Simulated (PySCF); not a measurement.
Species: HfCpI3, C₅H₅HfI₃ (singlet state).
SMILES: `[I][Hf+]1234([I])([I])<-[cH]5[cH]->1[cH]->2[cH-]->3[cH]->45`

The closed-shell ground state was solved at several levels (PySCF, density fitting, gas phase). Geometry: PBE0-D3(BJ)/def2-SVP; no solvent, vibrations or thermal averaging. Atoms past krypton carry effective core potentials; spin–orbit coupling is left out.

```csv
level,basis functions,HOMO (eV),LUMO (eV),gap (eV),dipole (D)
"PBE0/pcSseg-1 (def2-TZVP on Hf, def2-TZVP on I)",300,-7.27,-2.27,5.00,3.87
"wB97X-D/pcSseg-1 (def2-TZVP on Hf, def2-TZVP on I)",300,-8.94,-0.63,8.31,4.00
```

(1) What might PBE0/def2-SVPD (280 basis functions) give for the same quantities?

(2) Over all these levels, which gives the widest orbital gap and which the narrowest?

(3) How far do the dipole and the HOMO energy spread over the levels?

Answers

(1) HOMO -7.27 eV, LUMO -2.33 eV, gap 4.94 eV, dipole 3.97 D.

(2) wB97X-D/pcSseg-1 (def2-TZVP on Hf, def2-TZVP on I) (range-separated hybrid) has the widest, 8.31 eV, and PBE0/def2-SVPD (global hybrid, 25 % exact exchange) the narrowest, 4.94 eV. Functional and basis both differ between the two, so the spread mixes both effects.

(3) The dipole runs from 3.87 to 4.00 D (mean 3.95 D) and the HOMO from -8.94 to -7.27 eV.

Timing: 3 timed runs behind this (inputs of 14 atoms) took 2.8 to 15 min of wall time each, on one thread of Arm Neoverse V1. For example: TDDFT PBE0/def2-SVPD, 15 min. The hosts were shared with other jobs.
